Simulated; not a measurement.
Values are calculated unless marked as measured or tabulated.
The radium ion Ra7+, configuration [Hg] 6p1.

Code: a radial shooting solver on a logarithmic mesh with Libxc functionals. Model: scalar-relativistic Kohn-Sham, LB94 model potential, spin-polarised, spherical densities, finite nucleus; open shells are filled with parallel spins first (spin-orbit coupling, left out, can overturn this in heavy ions); Fermi nuclear charge, rms radius 5.7211 fm.

Energy parts (eV):
kinetic: 786094.62
electron-nucleus: -1702775.82
Hartree: 249486.15
(The LB94 potential has no energy functional, so no total or exchange-correlation energy is given.)

Orbitals (lengths in bohr, moments of r in powers of bohr; <r^-3> diverges for s and p1/2; r(max) is where P^2 peaks):
orbital  occ.  eigenvalue (eV)    r(max)   <1/r>      <r^2>  <r^-3>
1s up       1        -104534.7  0.008777   113.6  0.0002955       -
1s down     1        -104534.7  0.008777   113.6  0.0002955       -
2s up       1        -19306.87   0.05161   26.75   0.004438       -
2s down     1        -19306.84   0.05161   26.75   0.004438       -
2p up       3        -16296.15   0.04359   22.87   0.003882   39650
2p down     3        -16296.10   0.04359   22.87   0.003882   39650
3s up       1        -4864.814    0.1458   9.887    0.02844       -
3s down     1        -4864.780    0.1458   9.887    0.02844       -
3p up       3        -4018.668    0.1475   8.786    0.03000    9443
3p down     3        -4018.634    0.1475   8.786    0.03000    9443
3d up       5        -3230.643    0.1203   8.197    0.02490    1091
3d down     5        -3230.613    0.1203   8.197    0.02490    1091
4s up       1        -1261.667    0.3260   4.285     0.1335       -
4s down     1        -1261.625    0.3260   4.285     0.1335       -
4p up       3        -985.7742    0.3466   3.808     0.1543    2401
4p down     3        -985.7430    0.3466   3.808     0.1543    2401
4d up       5        -689.4984    0.3507   3.443     0.1696   250.9
4d down     5        -689.4747    0.3507   3.443     0.1696   250.9
4f up       7        -369.0524    0.3077   3.097     0.1754   54.89
4f down     7        -369.0273    0.3077   3.097     0.1754   54.89
5s up       1        -333.0281    0.6850   1.911     0.5915       -
5s down     1        -332.9540    0.6849   1.911     0.5920       -
5p up       3        -249.3040    0.7621   1.648     0.7551   540.8
5p down     3        -249.2925    0.7623   1.647     0.7567   539.9
5d up       5        -157.7427    0.8771   1.345      1.083   44.20
5d down     5        -157.9160    0.8782   1.342      1.087   43.95
6s up       1        -117.4635     1.452  0.8578      2.623       -
6s down     1        -118.0321     1.452  0.8597      2.611       -
6p up       1         -94.2699     1.682  0.7320      3.512   118.0
6p down     0         -94.6772     1.677  0.7360      3.486   119.8

The highest occupied level is 6p up at -94.270 eV. The configuration is held as typed, so some empty levels lie below it. The electron density at the nucleus is 4.854e+06 e/bohr^3 (large components only). Summed over all electrons, <r^2> = 31.18 bohr^2, which gives a Langevin (diamagnetic) susceptibility term of -24.7 x 10^-6 cm^3/mol. The spin density at the nucleus is -2.595 e/bohr^3 (1s -1.058, 2s 1.059, 3s 0.719, 4s 0.868, 5s 1.041, 6s -5.223). The density falls to 0.001 e/bohr^3 at r = 3.00 bohr. For comparison, the ionisation energy in NIST's Atomic Spectra Database is 97 eV (theoretical). In exact Kohn-Sham theory the highest level is minus the ionisation energy, but local and semilocal functionals leave it too shallow, through self-interaction and a potential that decays too fast; potentials with the right tail come closer. Spin moment in Bohr magnetons: 1.

Timing: the run behind this took 0.48 s (wall time) on one thread (processor not recorded).
